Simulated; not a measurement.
All-electron atom: neutral dubnium in [Rn] 5f14 6d3 7s2. Method: scalar-relativistic Kohn-Sham, r2SCAN, spin-polarised, spherical densities, finite nucleus; open shells are filled with parallel spins first (spin-orbit coupling, left out, can overturn this in heavy ions); meta-GGA in the generalised Kohn-Sham scheme; Fermi nuclear charge, rms radius 5.96 fm (estimated from 0.836 A^(1/3) + 0.57 fm); computed with a radial shooting solver on a logarithmic mesh with Libxc functionals.

Local quantities along the radius. ELF = 1/(1 + alpha^2) is the electron localisation function; alpha = (tau - tau_W)/tau_unif compares the Pauli kinetic energy density with that of the uniform gas (summed over spins). tau is taken from the large components.

```
   r/bohr * ELF (the largest magnitude, 0.999, reaches the edge; | marks zero)
  0.00145 |                                                      *
 0.001997 |                                                      *
  0.00275 |                                                      *
 0.003787 |                                                      *
 0.005215 |                                                     *
 0.007124 |                                                 *
 0.009811 |                                    *
  0.01351 |                   *
  0.01861 |                     *
  0.02562 |                                   *
  0.03501 |                                        *
  0.04821 |                            *
  0.06639 |                   *
  0.09143 |                                   *
   0.1259 |                                *
    0.172 |                 *
   0.2369 |                                    *
   0.3262 |                             *
   0.4492 |                 *
   0.6186 |                                   *
    0.852 |                          *
    1.164 |                          *
    1.603 |                        *
    2.207 |                *
     3.04 |                      *
    4.186 |                     *
    5.719 |     *
    7.876 *
    10.85 *
```

On this mesh the ELF has minima near r = 0.016, 0.066, 0.17, 0.38, 2.2 bohr, which separate the shells, and maxima near 0.035 (0.75), 0.11 (0.70), 0.28 (0.70), 0.62 (0.65), 1.4 (0.50), 3.6 (0.46).

Cost: the calculation behind this took 0.32 s of wall time on one thread (processor not recorded).
